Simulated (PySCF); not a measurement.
Precursor series Hf F-OCH3. All species are isolated molecules in the gas phase. One relaxed conformer stands for each flexible species; it need not be the lowest.

The numbers are results of PBE-D3(BJ)/def2-TZVP // r2SCAN-D4/def2-SVP in PySCF, not measurements. 

```tsv
species	coordination number	HOMO–LUMO gap (eV)	LUMO (eV)
0 of 4 F replaced by OCH3 ([Hf(F)4])	4	8.45	-1.65
1 of 4 F replaced by OCH3	4	6.27	-1.24
2 of 4 F replaced by OCH3 ([Hf(F)2(OCH3)2])	4	5.90	-0.94
3 of 4 F replaced by OCH3 ([Hf(F)(OCH3)3])	4	5.61	-0.71
```
